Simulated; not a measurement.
Reactions of C3H6ClNSn (`[CH3][Sn]([CH3])([Cl])[C]#N`).

Gas-phase electronic energies from the program, PBE0-D4/def2-TZVP geometries. CCSD(T)/CBS adds triple-zeta CCSD(T) − MP2 to the extrapolated MP2 energy (def2 sets, frozen cores). This one scheme is used for every species, atoms too. For atomizations the MP2-based limit and the directly extrapolated one differ by several kJ/mol either way, and by 10 to 25 for some Ge, Se and Sn compounds, so smaller differences from it don't rank the levels. Open shells (•) are unrestricted, without spin–orbit coupling. Spin–orbit coupling would lower the free atoms: a little for C, Cl; strongly for Sn. Elements past krypton have def2 core potentials. Bonds to Sn are less sure, by a few kJ/mol each and by 10 to 20 or more in all where they break to atoms, as the def2 sets lack core-valence functions. Each species was taken in one conformer, which may not be the lowest.

| reaction | CCSD/CBS(def2) (kcal/mol) |
| --- | --- |
| `[CH3][Sn]([CH3])([Cl])[C]#N` → `CC#N` + `[CH3][Sn][Cl]` | 13.0 |
| `[CH3][Sn]([CH3])([Cl])[C]#N` + CH₄ → `[CH3][Sn]([CH3])([CH3])[Cl]` + `C#N` | 10.8 |
| `[CH3][Sn]([CH3])([Cl])[C]#N` + `CC(C)(C)N` → `CC(C)(C)[NH][Sn]([CH3])([CH3])[Cl]` + `C#N` | 4.6 |
| `[CH3][Sn]([CH3])([Cl])[C]#N` + H–F → `[CH3][Sn]([CH3])([F])[Cl]` + `C#N` | -9.1 |
| `[CH3][Sn]([CH3])([Cl])[C]#N` + `[SiH3]S` → `N#CS[SiH3]` + `[CH3][SnH]([CH3])[Cl]` | 18.0 |
| `[CH3][Sn]([CH3])([Cl])[C]#N` + HCl → `[CH3][Sn]([CH3])([Cl])[Cl]` + `C#N` | -17.6 |
| `[CH3][Sn]([CH3])([Cl])[C]#N` + `CC(=O)Cl` → `[CH3][Sn]([CH3])([Cl])[Cl]` + `CC(=O)C#N` | -15.2 |
| `[CH3][Sn]([CH3])([Cl])[C]#N` → 3 C• + Cl• + 6 H• + N• + Sn• | 1071.5 |
| `[CH3][Sn]([CH3])([Cl])[C]#N` + `[F][SnH]([Cl])[Cl]` → `N#[C][Sn]([F])([Cl])[Cl]` + `[CH3][SnH]([CH3])[Cl]` | 9.3 |
| `[CH3][Sn]([CH3])([Cl])[C]#N` + H₂ → `[CH3][SnH]([CH3])[Cl]` + `C#N` | 2.7 |

Q: Give the CCSD(T)/CBS values in the same order. (An estimate is asked.)

A: The calculation gave: 14.5, 10.9, 3.5, -8.6, 17.4, -17.3, -14.3, 1092.0, 9.1, 3.9 kcal/mol.

Largest T1 diagnostic: 0.015, for `CC(=O)C#N`.

Wall-clock times of runs on species here (2 to 25 atoms): PBE0-D4/def2-TZVP relaxation (20 runs), 0.15 to 45 s each on 2 to 6 threads, plus one NVIDIA H100 GPU for 6 of the runs; PBE0-D4/def2-TZVP vibrational analysis (18 runs), 0.15 s to 5.1 min each on 2 to 4 threads, plus one NVIDIA H100 GPU for 4 of the runs. They ran on various AMD EPYC, Arm Neoverse and Intel Xeon processors (where recorded). Some hosts and some GPUs were shared, so the times are rough. The program was a development build.
